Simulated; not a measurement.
Question: Name a neutral molecule of C, Cl, N, O, Zr and H with LUMO energy (B3LYP/def2-TZVPP) between -1.40 and -1.10 eV and HOMO energy (B3LYP/def2-TZVPP) between -7.05 and -6.75 eV (PBE0-D4/def2-TZVP geometry).

Answer: `C[O][Zr]([Cl])([Cl])[NH]C(C)(C)C` (-1.27 eV, -7.02 eV); `CC[N](C)[Zr]([OH])([Cl])[Cl]` (-1.36 eV, -6.78 eV). Other molecules can fit too; these were computed, each in one conformer that needn't be the lowest.

B3LYP here is the variant with VWN-RPA as its local correlation; programs differ in this.

Wall-clock times of runs on species here: PBE0-D4/def2-TZVP relaxation (2 runs), 56 s to 4.1 min each. They ran on one NVIDIA H100 GPU, with 4 threads of AMD EPYC 7R13. Shared hosts and GPUs; development build.
